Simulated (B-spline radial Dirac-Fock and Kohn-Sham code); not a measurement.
# Cm⁴⁺: N4-O23O23 lines in intermediate coupling

System: Cm⁴⁺, configuration [Rn] 5f6.

These are calculated numbers from an atomic code on a B-spline grid; the model is ΔSCF Dirac-Fock with Breit, self-energy and vacuum polarisation, finite nucleus, configuration average. The two-hole levels come from diagonalising the Coulomb interaction among the jj configurations; intensities are independent-particle Coulomb rates. Kinetic energies are from the vacuum level. The model has no electron correlation. Open outer shells are spectators and are not coupled to the holes.

```
kinetic energy (eV)  J  leading jj holes (weight)  leading LS term (weight)
              217.4  0                O2O2 (1.00)                ³P0 (0.63)
              292.0  2                O2O3 (1.00)                ¹D2 (0.69)
              295.0  1                O2O3 (1.00)                ³P1 (1.00)
              361.3  0                O3O3 (1.00)                ¹S0 (0.63)
              367.1  2                O3O3 (1.00)                ³P2 (0.69)
```

The intensity is shared as follows: 292.0 eV 63.4 %, 367.1 eV 18.3 %, 217.4 eV 15.9 %, 295.0 eV 1.2 %, 361.3 eV 1.1 %.

The strongest line, by its leading LS label ¹D2, lies at 292.0 eV. The mean weight of the leading component is 1.00 in jj and 0.73 in LS coupling, so jj labels describe these levels better.
